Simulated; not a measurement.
A set of 12 reactions (ligand exchange), with CCSD(T)/CBS values in kJ/mol:

```json
{"reaction": "`OB([SiH3])OCF` + `[CH3][Al]([OH])[OH]` → `[CH3][Al]([OH])[O][SiH3]` + `OBOCF`", "ΔE": "-141.9"}
{"reaction": "`BCBC` + `C=CCN` → `BNCC=C` + `CBC`", "ΔE": "-145.5"}
{"reaction": "`[F][AlH][Br]` + `CNC` → `C[N](C)[AlH][F]` + HBr", "ΔE": "69.5"}
{"reaction": "`[Cl][GaH][GeH3]` + `OB(O)O` → `OB(O)[O][GeH3]` + `[Cl][GaH2]`", "ΔE": "15.4"}
{"reaction": "`BB(C)CC` + CH₃OH → `BB(C)OC` + `CC`", "ΔE": "-134.4"}
{"reaction": "`[OH][Zr]([OH])([OH])[F]` + H₂S → `[OH][Zr]([OH])([OH])[SH]` + H–F", "ΔE": "77.7"}
{"reaction": "`CO[SiH](O)O` + `C[SiH2]N` → `C[SiH2]N[SiH](O)O` + CH₃OH", "ΔE": "36.0"}
{"reaction": "`F[CH]([GeH3])CCl` + `[SiH3]N[SiH3]` → `[SiH3][N]([SiH3])[GeH3]` + `FCCCl`", "ΔE": "-45.2"}
{"reaction": "`[Cl][Ga]([Br])[Br]` + `CNC` → `C[N](C)[Ga]([Br])[Br]` + HCl", "ΔE": "52.1"}
{"reaction": "`O[SiH](O)O[Si](F)(F)F` + `C[SiH](O)O` → `C[SiH](O)O[SiH](O)O` + `O[Si](F)(F)F`", "ΔE": "-4.2"}
{"reaction": "`[OH][In]([F])[SH]` + CH₃OH → `C[O][In]([OH])[SH]` + H–F", "ΔE": "33.0"}
{"reaction": "`O[SiH](O)O[Si](F)(F)F` + `C[SiH2]N` → `C[SiH2]N[SiH](O)O` + `O[Si](F)(F)F`", "ΔE": "55.2"}
```

Computed with an electronic-structure code on PBE0-D4/def2-TZVP structures; ΔE is electronic, products minus reactants. CCSD(T)/CBS adds triple-zeta CCSD(T) − MP2 to the extrapolated MP2 energy (def2 sets, frozen cores). This one scheme is used for every species. DFT in def2-TZVPP. B3LYP here is the variant with VWN-RPA as its local correlation; programs differ in this. def2 core potentials past Kr. For Br, Ga, Ge, In, Zr outer-core shells are correlated without core-valence functions, which leaves a few kJ/mol of doubt a bond. Scalar relativity is left out up to krypton. Each species was taken in one conformer, which may not be the lowest.

Give the mean, mean absolute and largest difference (level minus CCSD(T)/CBS, kJ/mol) for: PBE-D4, r2SCAN-D4, PBE0-D4, B3LYP-D4, B2PLYP, PBE, B3LYP, HF/def2-TZVPP, SCS-MP2/def2-TZVPP, CCSD/def2-TZVPP, CCSD(T)/def2-TZVPP, HF/CBS(def2), MP2/CBS(def2), CCSD/CBS(def2). (Estimate.)

The calculation gave: 
| level | mean | mean absolute | largest |
| --- | --- | --- | --- |
| PBE-D4 | 4.6 | 7.1 | 23.1 |
| r2SCAN-D4 | 3.5 | 4.2 | 11.7 |
| PBE0-D4 | 3.8 | 4.9 | 12.5 |
| B3LYP-D4 | 2.0 | 4.8 | 9.8 |
| B2PLYP | 1.6 | 5.7 | 11.8 |
| PBE | 6.6 | 8.1 | 21.6 |
| B3LYP | 5.2 | 8.1 | 20.5 |
| HF/def2-TZVPP | 4.2 | 16.8 | 37.9 |
| SCS-MP2/def2-TZVPP | -2.8 | 4.7 | -13.2 |
| CCSD/def2-TZVPP | -0.4 | 3.1 | -6.0 |
| CCSD(T)/def2-TZVPP | -1.6 | 1.8 | -5.4 |
| HF/CBS(def2) | 4.1 | 17.6 | -37.6 |
| MP2/CBS(def2) | -2.0 | 2.4 | -7.5 |
| CCSD/CBS(def2) | 1.2 | 2.2 | -5.1 |

The largest T1 diagnostic in the set is 0.017, for `[OH][Zr]([OH])([OH])[SH]` (customary mark 0.02).

CCSD(T)/CBS is a level of theory with its own doubt, and the functionals carry their triple-zeta basis error, so these figures describe this set and don't rank the functionals.

Wall-clock times of runs on species here (2 to 15 atoms): PBE-D4/def2-TZVPP single point (40 runs), 0.2 to 14 s each on 2 to 4 threads, plus one NVIDIA H100 GPU for 4 of the runs; PBE0-D4/def2-TZVPP single point (40 runs), 0.15 to 13 s each on 2 to 4 threads, plus one NVIDIA H100 GPU for 4 of the runs; B3LYP-D4/def2-TZVPP single point (40 runs), 0.25 to 11 s each on 2 to 4 threads, plus one NVIDIA H100 GPU for 4 of the runs; CCSD(T)/def2-TZVPP single point (40 runs), 0.25 s to 16 min each on 2 to 4 threads, plus one NVIDIA H100 GPU for 11 of the runs; PBE0-D4/def2-TZVP relaxation (40 runs), 0.6 s to 2.6 min each on 2 to 4 threads, plus one NVIDIA H100 GPU for 7 of the runs; PBE0-D4/def2-TZVP vibrational analysis (30 runs), 1.2 s to 4 min each on 2 to 4 threads, plus one NVIDIA H100 GPU for 3 of the runs. They ran on various AMD EPYC, Arm Neoverse and Intel Xeon processors (where recorded). Some hosts and some GPUs were shared, and the program was a development build.
